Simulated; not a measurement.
Results of a calculation; reference values are marked as such.
Problem. The table gives one normalised radial function P(r) = r R(r) of Am82+ in [Ne] 3s2 3p1 (r in bohr). Code: a radial shooting solver on a logarithmic mesh with Libxc functionals. Model: scalar-relativistic Kohn-Sham, PBEsol, spin-polarised, spherical densities, finite nucleus; open shells are filled with parallel spins first (spin-orbit coupling, left out, can overturn this in heavy ions); Fermi nuclear charge, rms radius 5.9048 fm.

r          P
0.0005297   0.0165
0.0006575   0.0232
0.0008095   0.0323
0.001005    0.0455
0.001247    0.0641
0.001535    0.0891
0.001905    0.1252
0.002346    0.1735
0.002911    0.2429
0.003613    0.3386
0.004449    0.4640
0.005521    0.6393
0.006853    0.8725
0.008437    1.1636
0.01047     1.5446
0.013       2.0088
0.016       2.5246
0.01986     3.0997
0.02445     3.6342
0.03035     4.0782
0.03766     4.2963
0.04637     4.1954
0.05755     3.7224
0.07142     2.9304
0.08794     2.0241
0.1091      1.1523
0.1355      0.5234
0.1668      0.1879
0.207       0.0462
0.2548      0.0080
0.3163      0.0008
0.3925      0.0000

Which n and l does it have? It may be an empty orbital.

Solution. n = 2, l = 1: the number of nodes gives n - l - 1 = 0, the rise at small r (about r^(l+1), flatter next to the nucleus through relativity) gives l, and the extent must fit the shell. The curve is that of 2p down; the table hardly tells the two spins apart. 2p down: eigenvalue -27365 eV, 0 radial nodes, <r> = 0.0506 bohr, 90 % of the charge inside 0.0826 bohr.

The calculation behind this needed 0.1 s (wall time) on one thread (processor not recorded).
